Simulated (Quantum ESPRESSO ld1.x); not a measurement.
Values are calculated unless marked as measured or tabulated.
The titanium ion Ti2+, configuration [Ne] 3s(up 1, down 1) 3p6 3d2. Level of theory: scalar-relativistic Kohn-Sham, LDA (Slater exchange, VWN5 correlation), spin-polarised, spherical densities, point nucleus, Perdew-Zunger self-interaction correction; open shells are filled with parallel spins first (ld1.x of Quantum ESPRESSO 7.5).

X-ray form factor f0, the Fourier transform of the density (f0(0) = 20):

sin(theta)/lambda (1/angstrom)  f0 (electrons)
0.05                                    19.702
0.1                                     18.867
0.15                                    17.639
0.2                                     16.197
0.25                                    14.702
0.3                                     13.272
0.4                                     10.864
0.5                                      9.155
0.6                                      8.021
0.8                                      6.687
1                                        5.750
1.25                                     4.650
1.5                                      3.658
2                                        2.297

Cost: the run behind this took 1.9 s of wall time on one thread (processor not recorded).
